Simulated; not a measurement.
Reactions of C₃H₈Cl₃NZr (`CC(C)[NH][Zr]([Cl])([Cl])[Cl]`).

Gas-phase electronic energies from the program, PBE0-D4/def2-TZVP geometries. CBS: MP2 limit from def2 TZ/QZ plus the TZ coupled-cluster correction, frozen cores. This one scheme is used for every species. Functionals use def2-TZVPP. Elements past krypton have def2 core potentials. For Br, I, In, Sn, Zr outer-core shells are correlated without core-valence functions, which leaves a few kJ/mol of doubt a bond. Scalar relativity is left out up to krypton. One conformer a species, not always the lowest.

```csv
reaction,CCSD/CBS(def2) (kJ/mol),r2SCAN-D4 (kJ/mol),PBE0-D4 (kJ/mol)
`CC(C)[NH][Zr]([Cl])([Cl])[Cl]` + H–F → `[F][Zr]([Cl])([Cl])[Cl]` + `CC(C)N`,-84,-98,-88
`CC(C)[NH][Zr]([Cl])([Cl])[Cl]` + `[OH][InH][F]` → `CC(C)[O][InH][F]` + `[NH2][Zr]([Cl])([Cl])[Cl]`,20,16,21
`CC(C)[NH][Zr]([Cl])([Cl])[Cl]` + HI → `[Cl][Zr]([Cl])([Cl])[I]` + `CC(C)N`,-63,-64,-65
`CC(C)[NH][Zr]([Cl])([Cl])[Cl]` + `CCCCBr` → `[Cl][Zr]([Cl])([Cl])[Br]` + `CCCCNC(C)C`,-46,-50,-51
`CC(C)[NH][Zr]([Cl])([Cl])[Cl]` + `[OH][SnH2][F]` → `CC(C)[O][SnH2][F]` + `[NH2][Zr]([Cl])([Cl])[Cl]`,18,16,20
`CC(C)[NH][Zr]([Cl])([Cl])[Cl]` + H₂S → `[SH][Zr]([Cl])([Cl])[Cl]` + `CC(C)N`,-3,-10,-9
`CC(C)[NH][Zr]([Cl])([Cl])[Cl]` + NH₃ → `[NH2][Zr]([Cl])([Cl])[Cl]` + `CC(C)N`,14,14,15
`CC(C)[NH][Zr]([Cl])([Cl])[Cl]` + `CC(C)N` → `CC(C)[NH][Zr]([Cl])([Cl])[NH]C(C)C` + HCl,94,96,94
`CC(C)[NH][Zr]([Cl])([Cl])[Cl]` → `[NH2][Zr]([Cl])([Cl])[Cl]` + `C=CC`,86,92,101
`CC(C)[NH][Zr]([Cl])([Cl])[Cl]` + H₂O → `[OH][Zr]([Cl])([Cl])[Cl]` + `CC(C)N`,-52,-56,-51
```

Task: Give the CCSD(T)/CBS values in the same order. (Best estimate.)

Result: the program gave: -79, 23, -63, -44, 21, -3, 19, 90, 92, -47 kJ/mol.

Largest T1 diagnostic: 0.017, for `[OH][InH][F]`.

Wall times of runs on species here (2 to 27 atoms): PBE0-D4/def2-TZVPP single point (22 runs), 0.15 to 17 s each on 2 to 11 threads, plus one NVIDIA H100 GPU for 6 of the runs; PBE0-D4/def2-TZVP vibrational analysis (17 runs), 0.8 s to 5.7 min each on 2 to 4 threads, plus one NVIDIA H100 GPU for 2 of the runs. They ran on various AMD EPYC, Arm Neoverse and Intel Xeon processors (where recorded). Some hosts and some GPUs were shared, and the program was a development build.
